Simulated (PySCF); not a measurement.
Magnetic shielding above rings: a mixed set.

Probes without a nucleus sit at each ring's centroid and 1 Å off its mean plane on both sides; NICS is minus the shielding there, NICSzz its component along the normal. Level: GIAO PBE0/pcSseg-1 (PySCF, non-relativistic, gas phase) on the GFN2-xTB geometries, one conformer each. Atom numbers follow the mapped SMILES.

Task: Order these rings by mean NICS(1)zz, lowest (most negative) first (ppm).
A. ring N4–C5–C6–C8–N10 in `[CH:1]#[C:2][CH2:3][n:4]1[cH:5][c:6]([CH3:7])[c:8]([CH3:9])[n:10]1`
B. ring N4–C5–C6–C7–N10 in `[CH:1]#[C:2][CH2:3][N:4]1[CH2:5][CH2:6][C:7]([CH:8]=[CH2:9])=[N:10]1`
C. ring C4–O5–C6 in `[CH2:1]=[CH:2][CH2:3][C@@H:4]1[O:5][C@@:6]1([F:7])[CH2:8][Cl:9]`
D. ring C4–C5–C6–C7–C8–C10 in `[CH3:1][NH:2][NH:3][c:4]1[cH:5][cH:6][cH:7][c:8]([F:9])[cH:10]1`
E. ring C4–C5–S6–C7–C8 in `[cH:1]1[cH:2][cH:3][c:4]2[cH:5][s:6][cH:7][c:8]2[cH:9]1`
F. ring C3–C4–O7–C8–C9–O10 in `[CH3:1][CH2:2][C:3]1=[C:4]([CH2:5][F:6])[O:7][CH:8]=[CH:9][O:10]1`
G. ring C3–C4–C5–C8–S9 in `[CH:1]#[C:2][c:3]1[cH:4][c:5]([CH:6]=[CH2:7])[cH:8][s:9]1`

Result: E (-35.2), A (-27.7), D (-24.0), G (-22.3), C (-16.0), B (-2.1), F (19.8).

```csv
SMILES,ring,NICS(0),NICS(1),NICS(1)zz,HOMA,rms pucker (Å),ring atoms with four or more neighbours
c1ccc2cscc2c1,5-membered ring with S; formal bonds all aromatic,-15.1,-14.2,-35.2,0.81,0.00,0
C#CCn1cc(C)c(C)n1,5-membered ring with 2 N; formal bonds all aromatic,-12.3,-11.3,-27.7,0.94,0.00,0
CNNc1cccc(F)c1,6-membered carbocycle; formal bonds all aromatic,-9.7,-10.2,-24.0,0.99,0.00,0
C#Cc1cc(C=C)cs1,5-membered ring with S; formal bonds all aromatic,-11.5,-10.3,-22.3,0.79,0.00,0
C=CC[C@@H]1O[C@@]1(F)CCl,3-membered ring with O; formal bonds all single,-42.6,-5.7,-16.0,–,0.00,2
C#CCN1CCC(C=C)=N1,"5-membered ring with 2 N; formal bonds 1 double, 4 single",-2.8,-2.8,-2.1,–,0.04,2
CCC1=C(CF)OC=CO1,"6-membered ring with 2 O; formal bonds 2 double, 4 single",7.5,4.6,19.8,-0.99,0.05,0
```

NICS(0) gives another order. The isotropic NICS(1) gives another order. Over the 5 rings with a HOMA value its correlation coefficient with NICS(1)zz is -0.96. HOMA uses Krygowski's 1993 parameters; it is left out where a ring has a four-coordinate atom, a triple bond, no multiple bond or a kind of bond without parameters. NICS(1) and NICS(1)zz are means over the two faces.

Cost: 7 timed runs behind this (PBE0/pcSseg-1 NMR shielding; inputs of 15 to 20 atoms) needed 30 to 71 s of wall time each (median 42 s), on one thread of Arm Neoverse V1 (where recorded). Some hosts were shared with other jobs.
